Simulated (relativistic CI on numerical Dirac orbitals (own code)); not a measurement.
# Level scheme of Bh XCIV

Method of calculation: Dirac-Coulomb-Breit CI, KLI orbitals optimised for each configuration, model QED (radiative potential, 1s self-energy scaled to tabulated hydrogen-like ionisation energies), unscaled Slater integrals (own radial code, finite nucleus).

Configurations in the expansion (outside the closed core [Ne]): 3s²3p², 3s²3p3d, 3s3p³, 3s²3d², 3p⁴, 3s3p²3d, 3p²3d², 3s3p3d², 3p³3d, 3s²3d4s, 3s²3p4s, 3s²3d4p, 3s²3p4p, 3s3p3d4s, 3p³4s, 3s²3p4d. Levels of other configurations are missing.

The lowest level is 3s²3p² ³P0, with 67 % of that term; Hund's rules for 3s²3p² give ³P with J = 0, in agreement.

```csv
No.,Configuration,Term,J,E (eV),%,Next component (%),jj configuration (%)
1,3s²3p²,³P,0,0.00,67,33 ¹S,3p1/2^2 (100)
2,3s²3p²,³P,1,2302.71,100,,3p1/2 3p3/2 (100)
3,3s²3p²,¹D,2,2315.43,66,34 ³P,3p1/2 3p3/2 (100)
4,3s3p³,³P°,2,2618.22,47,23 ⁵S°,3s 3p3/2 (96)
5,3s3p³,¹P°,1,2650.48,21,20 ³D°,3s 3p3/2 (66)
6,3s²3p3d,³F°,2,2652.49,72,19 ¹D°,3p1/2 3d3/2 (96)
7,3s²3p3d,³D°,1,2743.72,34,22 ¹P°,3p1/2 3d3/2 (66)
8,3s3p²3d,³D,1,2977.57,49,33 ⁵F,3s 3p1/2^2 3d3/2 (100)
9,3s3p²3d,³D,2,2990.70,30,17 ³F,3s 3p1/2^2 3d3/2 (100)
10,3s²3p3d,³P°,2,3127.86,48,35 ³D°,3p1/2 3d5/2 (99)
11,3s²3p3d,³F°,3,3132.51,46,32 ¹F°,3p1/2 3d5/2 (100)
12,3s3p²3d,³D,3,3445.90,39,16 ⁵D,3s 3p1/2^2 3d5/2 (100)
13,3s3p²3d,³D,2,3470.75,27,24 ³F,3s 3p1/2^2 3d5/2 (100)
14,3s²3p²,³P,2,4634.15,66,33 ¹D,3p3/2^2 (99)
15,3s²3p²,¹S,0,4666.89,66,32 ³P,3p3/2^2 (99)
16,3s3p³,³D°,2,4900.15,50,43 ⁵S°,3s 3p1/2 3p3/2^2 (93)
17,3s3p³,³D°,3,4932.69,94,3 3s²3p3d ³F°,3s 3p1/2 3p3/2^2 (94)
18,3s3p³,³P°,0,4942.86,74,25 3s²3p3d ³P°,3s 3p1/2 3p3/2^2 (74)
19,3s3p³,¹D°,2,4961.60,43,22 3s²3p3d ³D°,3s 3p1/2 3p3/2^2 (56)
20,3s²3p3d,³P°,1,4967.68,21,21 3s3p³ ³P°,3s 3p1/2 3p3/2^2 (63)
21,3s3p³,³P°,1,4996.00,36,25 ³S°,3s 3p1/2 3p3/2^2 (99)
22,3s²3p3d,³F°,3,5020.02,49,38 ¹F°,3p3/2 3d3/2 (94)
23,3s²3p3d,³P°,0,5041.85,74,25 3s3p³ ³P°,3p3/2 3d3/2 (74)
24,3s²3p3d,³P°,1,5042.96,33,25 ³D°,3p3/2 3d3/2 (63)
25,3s3p³,¹D°,2,5046.86,34,27 3s²3p3d ³D°,3s 3p1/2 3p3/2^2 (50)
26,3s3p²3d,⁵F,2,5233.42,37,23 ³F,3s 3p1/2 3p3/2 3d3/2 (90)
27,3s3p²3d,⁵D,0,5240.73,77,17 ³P,3s 3p1/2 3p3/2 3d3/2 (97)
28,3s3p²3d,⁵D,1,5243.90,47,24 ⁵F,3s 3p1/2 3p3/2 3d3/2 (100)
29,3s3p²3d,⁵F,3,5253.54,39,36 ³F,3s 3p1/2 3p3/2 3d3/2 (100)
30,3s3p²3d,³G,4,5282.10,33,27 ³F,3s 3p1/2 3p3/2 3d3/2 (99)
31,3p⁴,³P,2,5287.45,31,16 3s3p²3d ³D,3s 3p1/2 3p3/2 3d3/2 (51)
32,3s3p²3d,³F,2,5300.73,48,12 3s²3d² ³F,3s 3p1/2 3p3/2 3d3/2 (81)
33,3p⁴,¹S,0,5313.55,33,26 3s3p²3d ³P,3p3/2^2 (51)
34,3s3p²3d,¹F,3,5319.54,26,24 ³D,3s 3p1/2 3p3/2 3d3/2 (100)
35,3s3p²3d,³D,1,5328.80,23,19 ³P,3s 3p1/2 3p3/2 3d3/2 (100)
36,3s3p²3d,³G,3,5331.80,26,26 ³F,3s 3p1/2 3p3/2 3d3/2 (100)
37,3s3p²3d,³D,1,5333.87,39,20 ⁵P,3s 3p1/2 3p3/2 3d3/2 (100)
38,3s3p²3d,³D,2,5343.68,24,13 ³F,3s 3p1/2 3p3/2 3d3/2 (80)
39,3s²3d²,³F,2,5374.76,23,20 3s3p²3d ³F,3s 3p1/2 3p3/2 3d3/2 (45)
40,3s3p²3d,³D,1,5384.11,35,28 ¹P,3s 3p1/2 3p3/2 3d3/2 (100)
41,3s²3d²,³P,0,5389.21,25,25 3p⁴ ¹S,3d3/2^2 (40)
42,3s²3p3d,³F°,4,5422.66,99,,3p3/2 3d5/2 (99)
43,3s²3d²,³F,2,5438.40,30,17 3s3p²3d ³F,3s 3p1/2 3p3/2 3d3/2 (50)
44,3s²3p3d,¹D°,2,5440.53,45,43 ³P°,3p3/2 3d5/2 (99)
45,3s²3p3d,³D°,3,5470.11,68,29 ¹F°,3p3/2 3d5/2 (98)
```

Energies count from the lowest computed level; ° marks odd parity. Filled j subshells are mostly left out of the jj labels.

The mean weight of the leading LS term, summed over parents, in these 45 levels is 47 %, and that of the leading jj configuration (from the same eigenvectors) 86 %, so jj coupling describes them better and the LS labels are nominal.

At this charge energies of transitions that change n are usually good to better than 1 %, and those within a shell (Δn = 0) to a few per cent.

LS names give the leading component of a level, which can be under half, so a name can repeat, a term be missing and a line seem to break the LS rules.

Cost: the calculation behind this took 1.2 s of wall time on one thread (processor not recorded).
